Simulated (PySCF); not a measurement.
**NMR parameters of Ga(NMe3)2H3**

Ga(NMe3)2H3, C6H21GaN2, point group D3.

Geometry (Å), atoms numbered from 1 in this order:
```xyz
30

Ga   -0.0038   -0.0064   -0.0018
N    -0.0027   -0.0053    2.3264
C     0.6402    1.2240    2.7576
C    -1.3881   -0.0608    2.7606
C     0.7379   -1.1759    2.7645
H     0.6823    1.3029    3.8624
H     0.0871    2.0863    2.3589
H     1.6642    1.2619    2.3591
H    -1.9335    0.8049    2.3588
H    -1.8588   -0.9731    2.3678
H    -1.4745   -0.0583    3.8656
H     0.2597   -2.0830    2.3679
H     1.7629   -1.1303    2.3701
H     0.7810   -1.2473    3.8697
N     0.0082    0.0011   -2.3307
C     0.7658    1.1647   -2.7574
C     0.6384   -1.2334   -2.7655
C    -1.3741    0.0763   -2.7707
H     0.8155    1.2430   -3.8619
H     1.7882    1.1035   -2.3583
H     0.2970    2.0750   -2.3570
H     1.6593   -1.2871   -2.3611
H     0.0721   -2.0916   -2.3765
H     0.6862   -1.3058   -3.8705
H    -1.9339   -0.7818   -2.3722
H    -1.8340    0.9948   -2.3796
H    -1.4560    0.0758   -3.8761
H     1.5928   -0.0183    0.0014
H    -0.7931    1.3815   -0.0028
H    -0.8159   -1.3807   -0.0060
```

GIAO calculations in PySCF 2.14 on the PBE0-D3(BJ)/def2-SVP structure: isolated species, non-relativistic, equivalent atoms averaged; basis pcSseg-1 (pcSseg-2 on Ga).

(1) Give the isotropic shieldings (ppm) with B3LYP, PBE, PBE0.

(2) And the chemical shifts, against references computed in the same way?

(3) Which part of the shielding of Ga1 depends on the functional?

Results:

(1) 
```csv
atoms,environment,B3LYP,PBE,PBE0
Ga1,"Ga bonded to 2 N, 3 H",1500,1455,1525
N2/N15,"nitrogen bonded to 3 C, Ga",214.3,210.9,222.2
C3/C4/C5/C16/C17/C18,"carbon bonded to N, 3 H",132.1,132.2,138.0
H28/H29/H30,hydrogen on a Ga bonded to 2 N,27.54,27.06,27.37
H6/H7/H8/H9/H10/H11/H12/H13/H14/H19/H20/H21/H22/H23/H24/H25/H26/H27,hydrogen on a carbon bonded to N,29.28,29.05,29.17
HOMO–LUMO gap (eV),–,7.32,5.71,7.83
```

(2) 
| atoms | nucleus, reference | B3LYP | PBE | PBE0 |
| --- | --- | --- | --- | --- |
| Ga1 | ⁷¹Ga, [Ga(H2O)6]3+ | 299 | 292 | 292 |
| N2/N15 | ¹⁵N, NH3 | 49.2 | 54.2 | 43.5 |
| C3/C4/C5/C16/C17/C18 | ¹³C, TMS | 47.1 | 47.9 | 46.4 |
| H28/H29/H30 | ¹H, TMS | 3.84 | 4.13 | 3.89 |
| H6/H7/H8/H9/H10/H11/H12/H13/H14/H19/H20/H21/H22/H23/H24/H25/H26/H27 | ¹H, TMS | 2.11 | 2.14 | 2.10 |

(3) Diamagnetic: B3LYP 2649, PBE 2649, PBE0 2649 ppm; paramagnetic: B3LYP -1148, PBE -1194, PBE0 -1124 ppm. The diamagnetic part, set mainly by inner electrons, hardly moves; the paramagnetic part goes with low-lying magnetically allowed excitations and carries the spread.

Relativistic effects, spin–orbit coupling among them, are left out; they matter for Ga and for the light atoms bonded to it. Experimental scales use liquid or dissolved standards, which lie at an offset from isolated NH3 (liquid NH3: subtract about 20 ppm).

Wall times with 30 atoms in the input: B3LYP/pcSseg-1 Ga:pcSseg-2 NMR shielding, 48 s; PBE0/pcSseg-1 Ga:pcSseg-2 NMR shielding, 56 s; PBE/pcSseg-1 Ga:pcSseg-2 NMR shielding, 57 s. They ran on 2 threads of Intel Xeon 6975P-C. Each time covers all that its run computed. The hosts were shared, so the times are rough.
